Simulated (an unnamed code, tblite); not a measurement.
Forces on trans-[CrF2(en)2]+ (C4H16CrF2N4⁺) at its PBE-D4/def2-SVP geometry. The state is a quartet with charge 1.

The xTB rows come from tblite. Single mean-field runs in def2-TZVP are fitted with def2-universal-jkfit.

GFN1-xTB (tblite), largest force 0.80 eV/Å:

```xyz
27
positions Å, forces eV/Å
C     1.736    0.761   -2.217    0.316   -0.216    0.087
C     0.325    0.784   -2.791   -0.331    0.205   -0.052
C    -1.422   -1.334    2.169    0.004   -0.368   -0.136
C    -0.637   -0.213    2.839    0.011    0.380    0.100
Cr    0.000    0.001    0.000    0.001   -0.002    0.000
F    -0.881    1.609    0.136    0.383   -0.700   -0.059
F     0.880   -1.608   -0.135   -0.383    0.701    0.059
N     1.651    1.050   -0.764   -0.150    0.137    0.270
N    -0.503   -0.185   -2.031   -0.038   -0.277    0.188
N    -1.720   -0.925    0.774   -0.051    0.231   -0.238
N     0.570    0.062    2.021    0.239   -0.090   -0.218
H     1.414    2.041   -0.597    0.341   -0.569   -0.339
H     2.550    0.852   -0.303   -0.464    0.201   -0.499
H     2.392    1.478   -2.754   -0.307   -0.158    0.407
H     2.176   -0.251   -2.325   -0.182    0.396    0.041
H    -0.131    1.786   -2.648    0.186   -0.394   -0.049
H     0.338    0.567   -3.880   -0.072   -0.125    0.514
H    -0.241   -1.157   -2.263   -0.143    0.717   -0.141
H    -1.501   -0.060   -2.251    0.705   -0.022   -0.087
H    -2.435   -0.180    0.752    0.316   -0.630    0.238
H    -2.071   -1.724    0.230    0.116    0.432    0.552
H    -2.341   -1.572    2.746    0.270    0.226   -0.401
H    -0.805   -2.255    2.116   -0.236    0.369    0.022
H    -1.240    0.718    2.857    0.233   -0.371   -0.014
H    -0.387   -0.479    3.887    0.108    0.059   -0.519
H     1.258   -0.703    2.108   -0.513    0.482    0.241
H     1.021    0.936    2.324   -0.357   -0.614    0.034
```

GFN2-xTB (tblite), largest force 0.50 eV/Å:

```
C 0.450 -0.040 0.211
C -0.475 0.023 -0.152
C -0.225 -0.372 -0.245
C 0.249 0.391 0.186
Cr 0.001 -0.002 0.000
F -0.022 0.041 0.003
F 0.022 -0.040 -0.003
N 0.225 0.232 -0.201
N 0.013 -0.053 -0.377
N -0.302 -0.093 0.214
N 0.064 -0.087 0.366
H 0.218 -0.319 -0.277
H -0.237 0.149 -0.351
H -0.307 -0.220 0.250
H -0.256 0.382 0.065
H 0.221 -0.408 0.019
H 0.017 0.004 0.452
H -0.043 0.450 -0.147
H 0.432 -0.004 -0.123
H 0.169 -0.387 0.217
H 0.027 0.232 0.383
H 0.333 0.172 -0.254
H -0.186 0.425 0.002
H 0.220 -0.399 -0.086
H -0.044 0.045 -0.448
H -0.343 0.256 0.206
H -0.222 -0.379 0.091
```

PBE-D4/def2-TZVP (unnamed code), largest force 0.50 eV/Å:

```
C 0.230 -0.119 -0.316
C 0.014 0.301 -0.277
C -0.003 -0.296 0.281
C -0.240 0.113 0.311
Cr 0.001 -0.002 0.000
F -0.237 0.433 0.036
F 0.237 -0.432 -0.036
N 0.129 0.212 0.222
N -0.197 -0.261 -0.058
N -0.262 0.032 -0.201
N 0.329 0.019 0.038
H 0.092 -0.206 -0.081
H -0.188 0.039 -0.151
H -0.200 -0.179 0.160
H -0.113 0.279 0.031
H 0.119 -0.275 -0.044
H 0.006 0.034 0.311
H -0.056 0.233 -0.007
H 0.244 0.003 0.015
H 0.128 -0.196 0.047
H 0.078 0.159 0.168
H 0.247 0.093 -0.168
H -0.175 0.247 0.013
H 0.169 -0.251 0.000
H -0.054 0.053 -0.304
H -0.164 0.169 0.040
H -0.135 -0.201 -0.031
```

Wall time with 27 atoms in the input: PBE-D4/def2-TZVP single point in the unnamed code, 5.5 s on one NVIDIA H100 GPU, with 2 threads of AMD EPYC 7R13. The hosts and some GPUs were shared, and the unnamed code was a development build.
